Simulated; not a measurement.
```yaml
crystal:
  periodic: [false, false, false]
  atoms:
    - {symbol: Ca, position_ang: [2.067253, 0.107768, 0.795017]}
    - {symbol: Ca, position_ang: [-0.211336, 1.405112, -1.702419]}
    - {symbol: Ca, position_ang: [-0.420033, -2.065258, -0.689568]}
    - {symbol: Ca, position_ang: [-1.435890, 0.552381, 1.596970]}
    - {symbol: Se, position_ang: [1.673750, -0.643983, -1.861630]}
    - {symbol: Se, position_ang: [0.246439, -1.637888, 1.984548]}
    - {symbol: Se, position_ang: [-2.409778, -0.125583, -0.926836]}
    - {symbol: Se, position_ang: [0.489585, 2.407460, 0.803919]}
basis:
  gaussian: {orbitals: def2-TZVP}
total_charge: 1
magnetization: {spin_polarized: true, initial_magnetization: 1}
hamiltonian: {xc: pbe0, dispersion: d4}
scf: {omitted_lower_state_checks: [starts]}
output: {orbitals: {seedname: orbitals}}
```

```sh
$ dft run in.yaml --threads 4 --pin off --events-out ev --progress --plain --max-ram 4787MiB
```

(1) Does this run fit into the memory that it is given?

## Answers

(1) No. It has 336 basis functions, and the program plans for 8 GiB where 5 GiB are given.

Timing: the PBE0-D4/def2-TZVP single point behind this (8 atoms in its input) lasted 2.3 s of wall time on 4 threads of AMD EPYC 9R45. The host was shared, so the time is rough. The program was a development build.
